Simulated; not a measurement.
## Two structures, one formula

The two ends of one reaction step of CH$_{8}$AlO$_{2}$Si, doublet (PBE0-D4/def2-TZVP).

A:

Al1  (-1.392, -0.042, 0.678)
O2  (-0.017, 1.210, -0.155)
Si3  (1.156, 1.028, -1.347)
C4  (-0.678, -1.791, 0.100)
H5  (0.222, 1.560, 0.725)
O6  (-0.747, 0.633, 2.168)
H7  (1.722, 2.363, -1.647)
H8  (2.223, 0.114, -0.880)
H9  (0.435, 0.470, -2.508)
H10  (-1.263, -2.611, 0.527)
H11  (0.359, -1.916, 0.434)
H12  (-0.709, -1.911, -0.987)
H13  (-1.313, 0.894, 2.892)
(Å)

B:

Al1  (-1.093, -0.071, 0.175)
O2  (0.311, 0.804, -0.370)
Si3  (1.300, 1.293, -1.557)
C4  (-0.905, -2.025, 0.284)
H5  (0.081, 1.188, 1.852)
O6  (-0.649, 0.583, 2.057)
H7  (1.467, 2.774, -1.514)
H8  (2.648, 0.677, -1.405)
H9  (0.772, 0.925, -2.902)
H10  (-1.678, -2.480, 0.910)
H11  (0.073, -2.286, 0.701)
H12  (-0.979, -2.479, -0.708)
H13  (-1.348, 1.097, 2.477)
(Å)

Computed with an electronic-structure code (basis: def2-TZVPP); correlated methods freeze the cores; orbitals are unrestricted. B3LYP uses VWN-RPA correlation.

**Question.** Which structure is lower at CCSD(T), and by how much? (To be estimated.)

**Answer.** By the calculation: B, by 0.299 eV (electronic energy, against the other). By their contacts, A is CH₈AlO₂Si ([CH3][Al]([OH])[OH][SiH3]) and B is CH₈AlO₂Si ([CH3][Al]([OH2])[O][SiH3]).

All methods give the same order:

| method | E(B) − E(A) (eV) |
| --- | --- |
| SPW92 | -0.236 |
| PBE-D4 | -0.265 |
| BLYP-D4 | -0.255 |
| r2SCAN-D4 | -0.302 |
| B97M-V | -0.353 |
| PBE0-D4 | -0.295 |
| B3LYP-D4 | -0.279 |
| r2SCAN0-D4 | -0.316 |
| BHLYP-D4 | -0.306 |
| CAM-B3LYP-D4 | -0.281 |
| wB97X-V | -0.287 |
| wB97M-V | -0.283 |
| B2PLYP | -0.309 |
| PBE-QIDH | -0.318 |
| RPA on PBE | -0.292 |
| HF | -0.392 |
| MP2 | -0.296 |
| CCSD | -0.311 |
| CCSD(T) | -0.299 |

T1 diagnostic: at most 0.013. ⟨S²⟩ of the unrestricted Hartree–Fock references: 0.75 (a pure state has 0.75).

Labels in which every atom is bracketed show which atoms are joined, not bond orders.

For scale, one of the runs: CCSD(T)/def2-TZVPP, 289 basis functions, launched by `dft run in.yaml --threads 4 --pin off --events-out ev --progress --plain --max-ram 46080MiB --backend cuda --devices 0, --max-vram 37GiB`. Time: 7 s of wall clock on 4 CPU threads of an AMD EPYC 7R13 and a share of one NVIDIA H100; the host was shared. Peak host memory: 0.86 GiB.
